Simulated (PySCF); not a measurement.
CH3Si, charge +1, singlet, at a GFN2-xTB geometry (a state made from the parent by changing its charge), atoms displaced at random by about 0.08 Å a coordinate; PBE/STO-3G, gradient (PySCF).

Here is a job for PySCF.
```python
from pyscf import gto, scf, dft

mol = gto.M(
    atom='''
C    -1.10776509   -0.03360781   -0.04139290
Si    0.72472046    0.09321002    0.04176363
H    -1.36785306   -0.64780486   -0.94760463
H    -1.49036631    0.94502775   -0.19295508
H    -1.43355517   -0.42985130    1.04937732
''',
    basis='sto-3g',
    charge=1,
    verbose=4,
)

mf = dft.RKS(mol)
mf.xc = 'pbe'
mf.kernel()
g = mf.nuc_grad_method()
g.grid_response = True
grad = g.kernel()
```

What the program printed (banner, timings and long lists left out):

```
PySCF version 2.14.0

[INPUT] verbose = 4
[INPUT] num. atoms = 5
[INPUT] num. electrons = 22
[INPUT] charge = 1
[INPUT] spin (= nelec alpha-beta = 2S) = 0
[INPUT] symmetry False subgroup None
[INPUT] Mole.unit = angstrom
[INPUT] Symbol           X                Y                Z      unit          X                Y                Z       unit  Magmom
[INPUT]  1 C     -1.107765090000  -0.033607810000  -0.041392900000 AA   -2.093372630454  -0.063509556546  -0.078221244502 Bohr   0.0
[INPUT]  2 Si     0.724720460000   0.093210020000   0.041763630000 AA    1.369523186269   0.176141409865   0.078921822668 Bohr   0.0
[INPUT]  3 H     -1.367853060000  -0.647804860000  -0.947604630000 AA   -2.584867662048  -1.224173767562  -1.790713225070 Bohr   0.0
[INPUT]  4 H     -1.490366310000   0.945027750000  -0.192955080000 AA   -2.816384151179   1.785843627614  -0.364632255544 Bohr   0.0
[INPUT]  5 H     -1.433555170000  -0.429851300000   1.049377320000 AA   -2.709026655754  -0.812301231288   1.983035736130 Bohr   0.0

nuclear repulsion = 42.6620317637431
number of shells = 11
number of NR pGTOs = 51
number of NR cGTOs = 17
basis = sto-3g
ecp = {}

******** <class 'pyscf.dft.rks.RKS'> ********
method = RKS
initial guess = minao
damping factor = 0
level_shift factor = 0
DIIS = <class 'pyscf.scf.diis.CDIIS'>
diis_start_cycle = 1
diis_space = 8
diis_damp = 0
SCF conv_tol = 1e-09
SCF conv_tol_grad = None
SCF max_cycles = 50
direct_scf = True
direct_scf_tol = 1e-13
XC library pyscf.dft.libxc version 7.1.2
    S. Lehtola, C. Steigemann, M. J. T. Oliveira, and M. A. L. Marques,  SoftwareX 7, 1–5 (2018)
XC functionals = pbe
    J. P. Perdew, K. Burke, and M. Ernzerhof,  Phys. Rev. Lett. 77, 3865 (1996)
    J. P. Perdew, K. Burke, and M. Ernzerhof,  Phys. Rev. Lett. 78, 1396 (1997)
    J. P. Perdew, K. Burke, and M. Ernzerhof,  Phys. Rev. Lett. 77, 3865 (1996)
    J. P. Perdew, K. Burke, and M. Ernzerhof,  Phys. Rev. Lett. 78, 1396 (1997)
radial grids:
    Treutler-Ahlrichs [JCP 102, 346 (1995); DOI:10.1063/1.469408] (M4) radial grids

becke partition: Becke, JCP 88, 2547 (1988); DOI:10.1063/1.454033
pruning grids: <function nwchem_prune>
grids dens level: 3
symmetrized grids: False
atomic radii adjust function: <function treutler_atomic_radii_adjust>
small_rho_cutoff = 0
Set gradient conv threshold to 3.16228e-05
Initial guess from minao.
tot grids = 62728
init E= -324.979518115183
  HOMO = -0.220216003571758  LUMO = -0.0388216050682478  gap/eV = 4.93599
cycle= 1 E= -325.018312715743  delta_E= -0.0388  |g|= 0.331  |ddm|=  2.6
  HOMO = -0.414478132237607  LUMO = -0.340969927188621  gap/eV = 2.00026
cycle= 2 E= -324.914172754585  delta_E= 0.104  |g|= 0.636  |ddm|= 1.35
  HOMO = -0.425604669911657  LUMO = -0.306417991962514  gap/eV = 3.24323
cycle= 3 E= -325.060799303434  delta_E= -0.147  |g|= 0.0162  |ddm|= 0.897
  HOMO = -0.429532923721953  LUMO = -0.310249698641792  gap/eV = 3.24586
cycle= 4 E= -325.060948848073  delta_E= -0.00015  |g|= 0.00686  |ddm|= 0.0616
  HOMO = -0.428197243571092  LUMO = -0.308456262920994  gap/eV = 3.25832
cycle= 5 E= -325.060979340732  delta_E= -3.05e-05  |g|= 0.00124  |ddm|= 0.0165
  HOMO = -0.428307326324147  LUMO = -0.30854578283594  gap/eV = 3.25888
cycle= 6 E= -325.060979871299  delta_E= -5.31e-07  |g|= 0.000126  |ddm|= 0.00225
  HOMO = -0.428306246291308  LUMO = -0.308535085767586  gap/eV = 3.25914
cycle= 7 E= -325.06097988378  delta_E= -1.25e-08  |g|= 3.97e-05  |ddm|= 0.000603
  HOMO = -0.428304382043054  LUMO = -0.308530813702271  gap/eV = 3.25920
cycle= 8 E= -325.060979885328  delta_E= -1.55e-09  |g|= 2.98e-06  |ddm|= 0.000165
  HOMO = -0.428304758414323  LUMO = -0.308531133365327  gap/eV = 3.25921
cycle= 9 E= -325.060979885332  delta_E= -4.49e-12  |g|= 4.58e-07  |ddm|= 7.04e-06
  HOMO = -0.428304739619829  LUMO = -0.308531105993831  gap/eV = 3.25921
Extra cycle  E= -325.060979885332  delta_E= 5.12e-13  |g|= 3.84e-07  |ddm|= 1.93e-06
converged SCF energy = -325.060979885332

******** <class 'pyscf.grad.rks.Gradients'> for <class 'pyscf.dft.rks.RKS'> ********
unit = Eh/Bohr
grid_response = True
--------------- RKS gradients ---------------
         x                y                z
0 C    -0.0208756642     0.0446530047    -0.0395748900
1 Si    -0.0077904493     0.0001229016    -0.0004579931
2 H     0.0086456173     0.0038948800    -0.0161451573
3 H     0.0229178320    -0.0388364034     0.0029379372
4 H    -0.0028973358    -0.0098343829     0.0532401032
----------------------------------------------
```
